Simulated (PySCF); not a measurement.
Finite-field polarisability of Ga⁺ (gallium, charge +1)

[Ar] 3d10 4s2, closed-shell 1S. Calculation: PySCF 2.14, in aug-cc-pVDZ-PP with ECP10MDF (5s4p3d, 32 functions); scalar relativity through the core potential. Frozen: 3s2 3p6 3d10. Energy changes in a uniform field (μhartree):

```json
{"axis": "x", "F (au)": "0.0031", "HF": "-101.195", "MP2": "-97.287", "CCSD": "-94.720", "CCSD(T)": "-94.720"}
{"axis": "x", "F (au)": "0.0062", "HF": "-404.881", "MP2": "-389.244", "CCSD": "-378.972", "CCSD(T)": "-378.972"}
```

Problem. Derive α along x at CCSD(T) from the two fields.

Solution. With ΔE = −αF²/2 − γF⁴/24, α = −(16 ΔE(F) − ΔE(2F))/(6F²) = 19.71 bohr³.

Problem. And the mean polarisability at each level?

Solution. HF 21.06, MP2 20.25, CCSD 19.71, CCSD(T) 19.71 bohr³.

A double-zeta set is small for polarisabilities.

The PySCF run behind this needed 0.41 s of wall time on one thread of Arm Neoverse V1. The host was shared with other jobs. Work shared with other runs, such as the integrals, isn't counted.
